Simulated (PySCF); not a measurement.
## At: ionisation energy

At [Xe] 4f14 5d10 6s2 6p5 (2P) → At⁺ [Xe] 4f14 5d10 6s2 6p4 (3P), as a difference of total energies. Calculation: PySCF 2.14, in aug-cc-pVTZ-PP with one added diffuse shell each of d, f type with ECP60MDF (6s5p5d3f, 67 functions); scalar relativity through the core potential. Correlated levels: valence: 5s2 5p6 5d10 frozen. The calculations carry no spin-orbit coupling.

| method | ionisation energy (eV) |
| --- | --- |
| UHF | 8.985 |
| LDA | 10.259 |
| PBE | 9.953 |
| PBE0 | 9.966 |
| r2SCAN | 9.930 |
| r2SCAN0 | 9.957 |
| BHandHLYP | 9.940 |
| M06-2X | 9.738 |
| TPSSh | 9.962 |
| MP2 (valence) | 9.696 |
| SCS-MP2 (valence) | 9.700 |

Problem. How much does correlation contribute at MP2 (valence)?

Solution. 9.696 − (8.985) = 0.711 eV, measured against UHF.

Spin-orbit coupling is strong in these open shells (close to jj coupling). The scalar numbers leave it out and a first-order estimate fails, so it can dominate the gap to the real levels.

Errors of the correlated levels include the incompleteness of this basis and the frozen core.

For comparison: 9.318 eV (measured; NIST Atomic Spectra Database, ionization energies).
